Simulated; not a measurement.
The numbers below are computed, except where a source is named.
Q: The mendelevium ion Md13+ is in [Hg] 5f(5/2: 6, 7/2: 0) 6p(1/2: 2, 3/2: 0). Level of theory: Dirac Kohn-Sham, relativistic LDA (MacDonald-Vosko exchange, VWN5 correlation), spin-unpolarised, spherical densities, finite nucleus; Fermi nuclear charge, rms radius of each element as measured or else 0.836 A^(1/3) + 0.57 fm (a radial shooting solver on a logarithmic mesh with Libxc functionals). Sub-shells are occupied by j as written (lower j first in brackets). One electron is removed from 6s1/2, 6p1/2, 5d5/2, 5f5/2 in turn, with full relaxation. Which removal costs least, and what does each cost?

A: 5f5/2 244.37 eV; 6p1/2 252.42 eV; 6s1/2 282.42 eV; 5d5/2 383.70 eV. The 5f5/2 electron leaves first.

Cost: 5 timed runs behind this took 0.14 to 0.15 s of wall time each (median 0.14 s), on one thread (processor not recorded).
